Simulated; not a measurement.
Input:

Input:
```yaml
crystal:
  periodic: [false, false, false]
  atoms:
    - {symbol: La, position_ang: [-0.00000000, -0.00000000, -0.23655829]}
    - {symbol: O, position_ang: [0.00000000, 0.00000000, 1.68547780]}
basis:
  gaussian:
    orbitals: def2-TZVPD
hamiltonian:
  xc: {name: PBE-QIDH}
magnetization: {spin_polarized: true, initial_magnetization: 1}
correlation: {electrons: outside_noble_gas}
```

Which total energy does the run end on?

-106.61584 Eh (PBE-QIDH/def2-TZVPD). The basis has 83 functions.

The spin state was set by rule; other spins were not relaxed.
